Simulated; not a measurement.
Geometry optimisation, UKS PBE-D4/def2-mTZVP.

Input file:

```yaml
crystal:
  periodic: [false, false, false]
  atoms:
    - { symbol: Sn, position_ang: [0.106974, 0.111591, 0.37024] }
    - { symbol: H, position_ang: [-0.408232, -1.097476, 1.555147] }
    - { symbol: C, position_ang: [2.040468, 0.08557, -0.525193] }
    - { symbol: H, position_ang: [2.321502, -0.951611, -0.741769] }
    - { symbol: H, position_ang: [2.0401, 0.65869, -1.458524] }
    - { symbol: H, position_ang: [2.764987, 0.521691, 0.171153] }
    - { symbol: H, position_ang: [-1.104469, 1.258689, -0.056376] }
    - { symbol: O, position_ang: [-0.646695, -1.713512, -0.451331] }
    - { symbol: H, position_ang: [-1.609858, -1.79255, -0.287375] }
    - { symbol: F, position_ang: [0.532622, 0.674319, 2.277729] }
magnetization:
  spin_polarized: true
  initial_magnetization: 1
basis:
  gaussian: { orbitals: def2-mTZVP }
hamiltonian:
  xc: pbe
  dispersion: d4
relax:
  f_tol: 0.03
  max_steps: 50
```

Launched with:

```bash
$ dft run input.yaml --threads 4 --pin off --max-ram 5120MiB --backend cpu --events-out ev --progress --plain --runs-dir out
```

Where does it end, and by what steps?

The run converged. After 21 steps the energy has fallen by 1.676 eV; H2 moved furthest, 1.99 Å. Parted: Sn1–H2 (1.77 → 3.31 Å), Sn1–O8 (2.14 → 2.83 Å). Joined: H2–O8 (2.11 → 0.98 Å).

```tsv
step	energy less start (eV)	largest force component (eV/Å)	accepted
0	0.0000	0.861	yes
1	-0.1057	0.370	yes
2	-0.1267	0.502	yes
3	-0.1401	0.284	yes
4	-0.1495	0.196	yes
5	-0.1557	0.157	yes
6	-0.1695	0.162	yes
7	-0.2315	0.652	yes
8	-0.5168	1.897	yes
9	-1.0472	2.345	yes
10	-1.3813	0.857	yes
11	-1.4645	0.662	yes
12	-1.5284	1.432	yes
13	-1.5923	0.256	yes
14	-1.6360	0.366	yes
15	-1.6541	0.362	yes
16	-1.6575	0.374	yes
17	-1.6671	0.198	yes
18	-1.6730	0.047	yes
19	-1.6749	0.122	yes
20	-1.6758	0.046	yes
21	-1.6762	0.008	yes
```

```xyz
10
Properties=species:S:1:pos:R:3
Sn 0.354 0.412 1.016
H -0.807 -2.608 0.316
C 2.042 0.105 -0.341
H 2.295 -0.959 -0.407
H 1.760 0.478 -1.334
H 2.891 0.677 0.052
H -1.048 1.123 0.212
O -0.757 -1.845 -0.290
H -1.691 -1.613 -0.455
F 0.999 1.985 2.084
```

The run took 43 s on 4 threads of Arm Neoverse V2, on a shared host, peak memory 0.2 GiB.
